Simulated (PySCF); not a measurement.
Intended: C₅H₅ (SMILES [C]1=CCC=C1), doublet, at a GFN2-xTB geometry, CASSCF(5,4)/6-31G (PySCF).

The PySCF input:
```python
from pyscf import gto, scf, mcscf
import numpy

mol = gto.Mole()
mol.atom = '''
    C     0.63247678    1.00549904   -0.40434243
    C    -0.64758030    1.06107182   -0.07148220
    C    -1.05207362   -0.33036410    0.36090121
    C     0.21810207   -1.11111415    0.19911263
    C     1.19508834   -0.30933061   -0.25098041
    H    -1.32268032    1.89341165   -0.08241413
    H    -1.40418739   -0.33547311    1.39418448
    H    -1.85338050   -0.72164903   -0.26877166
    H     0.28980939   -2.16028924    0.42338536
    H     2.21435925   -0.57057233   -0.46563683
'''
mol.basis = '6-31g'
mol.spin = 1
mol.verbose = 4
mol.build()

mf = scf.ROHF(mol)
mf.kernel()
mc = mcscf.CASSCF(mf, 56, 5)
mc.fix_spin_(ss=0.75)
mc.kernel()
occ = numpy.linalg.eigvalsh(mc.fcisolver.make_rdm1(mc.ci, mc.ncas, mc.nelecas))[::-1]
ss = mc.fcisolver.spin_square(mc.ci, mc.ncas, mc.nelecas)[0]
print('natural occupations', occ.round(4), ' <S^2>', round(ss, 4))
```

What the program printed (banner, timings and long lists left out):

```
damping factor = 0
level_shift factor = 0
DIIS = <class 'pyscf.scf.diis.CDIIS'>
diis_start_cycle = 1
diis_space = 8
diis_damp = 0
SCF conv_tol = 1e-09
SCF conv_tol_grad = None
SCF max_cycles = 50
direct_scf = True
direct_scf_tol = 1e-13
num. doubly occ = 17  num. singly occ = 1
Set gradient conv threshold to 3.16228e-05
init E= -193.501588781677
  HOMO = -0.143479980634415  LUMO = 0.0304148938358046  gap/eV = 4.73192
cycle= 1 E= -191.990485141332  delta_E= 1.51  |g|= 0.329  |ddm|= 2.15
  HOMO = -0.145571314586893  LUMO = 0.104930694724114  gap/eV = 6.81651
cycle= 2 E= -192.053712111397  delta_E= -0.0632  |g|= 0.121  |ddm|= 0.629
  HOMO = -0.147987974159537  LUMO = 0.134026728029734  gap/eV = 7.67401
cycle= 3 E= -192.059725765181  delta_E= -0.00601  |g|= 0.0499  |ddm|= 0.221
  HOMO = -0.139056287389628  LUMO = 0.13143132520776  gap/eV = 7.36034
cycle= 4 E= -192.060725675474  delta_E= -0.001  |g|= 0.0117  |ddm|= 0.0551
  HOMO = -0.144840307555493  LUMO = 0.130707821451702  gap/eV = 7.49805
cycle= 5 E= -192.060789977279  delta_E= -6.43e-05  |g|= 0.00486  |ddm|= 0.0174
  HOMO = -0.143904189949079  LUMO = 0.131218495475675  gap/eV = 7.48647
cycle= 6 E= -192.060800133999  delta_E= -1.02e-05  |g|= 0.000891  |ddm|= 0.00686
  HOMO = -0.143738362367625  LUMO = 0.131347110271344  gap/eV = 7.48546
cycle= 7 E= -192.060800973019  delta_E= -8.39e-07  |g|= 0.000387  |ddm|= 0.00185
  HOMO = -0.143779701232482  LUMO = 0.131357848926483  gap/eV = 7.48687
cycle= 8 E= -192.060801085085  delta_E= -1.12e-07  |g|= 0.000127  |ddm|= 0.000681
  HOMO = -0.143741871744173  LUMO = 0.131370136013356  gap/eV = 7.48618
cycle= 9 E= -192.060801103455  delta_E= -1.84e-08  |g|= 6.53e-05  |ddm|= 0.000269
  HOMO = -0.143734569904248  LUMO = 0.131371729990608  gap/eV = 7.48602
cycle= 10 E= -192.060801107077  delta_E= -3.62e-09  |g|= 2.23e-05  |ddm|= 0.000127
  HOMO = -0.143739469773503  LUMO = 0.131368618702474  gap/eV = 7.48607
cycle= 11 E= -192.06080110774  delta_E= -6.63e-10  |g|= 1.14e-05  |ddm|= 5.12e-05
  HOMO = -0.143737631353199  LUMO = 0.131369322280861  gap/eV = 7.48604
Extra cycle  E= -192.060801107815  delta_E= -7.51e-11  |g|= 4.93e-06  |ddm|= 1.41e-05
converged SCF energy = -192.060801107815
Traceback (most recent call last):
  File "input.py", line 26, in <module>
  File "site-packages/pyscf/mcscf/mc1step.py", line 870, in kernel
  File "site-packages/pyscf/mcscf/casci.py", line 878, in check_sanity
AssertionError
```

Q: Find the mistake and give the fix.

A: The active space reaches past the basis. The run stops with an error: `AssertionError`. Mend: 4 orbitals.
```diff
 mf.kernel()
-mc = mcscf.CASSCF(mf, 56, 5)
+mc = mcscf.CASSCF(mf, 4, 5)
 mc.fix_spin_(ss=0.75)
```
The mended run converges to -192.08879 Eh.
